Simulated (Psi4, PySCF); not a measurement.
Input for PySCF:
```python
from pyscf import gto, scf, dft

mol = gto.Mole()
mol.atom = '''
    Ga    1.319300   -0.000000    0.000000
    Ga   -1.319300   -0.000000    0.000000
    H     0.000000    1.257000   -0.000000
    H     2.049800    0.000000    1.366900
    H     2.049800    0.000000   -1.366900
    H     0.000000   -1.257000   -0.000000
    H    -2.049800    0.000000    1.366900
    H    -2.049800    0.000000   -1.366900
'''
mol.basis = '6-31g*'
mol.charge = 0
mol.spin = 0
mol.verbose = 4
mol.build()

mf = dft.RKS(mol)
mf.xc = 'b3lyp'
mf.grids.atom_grid = (99, 590)
mf.grids.prune = None
mf.kernel()
```

Write the same job for Psi4.

This is not unique; one that fits is 
```
memory 2 GB

molecule {
0 1
  Ga    1.31930000   -0.00000000    0.00000000
  Ga   -1.31930000   -0.00000000    0.00000000
  H     0.00000000    1.25700000   -0.00000000
  H     2.04980000    0.00000000    1.36690000
  H     2.04980000    0.00000000   -1.36690000
  H     0.00000000   -1.25700000   -0.00000000
  H    -2.04980000    0.00000000    1.36690000
  H    -2.04980000    0.00000000   -1.36690000
}

set basis 6-31g*
set scf_type pk
set puream true
set d_convergence 1e-8
set dft_radial_points 99
set dft_spherical_points 590

energy('b3lyp')
print_variables()
```

Both were run: PySCF gave -3852.816775 Eh and Psi4 -3852.816773 Eh, 0.002 mEh apart.
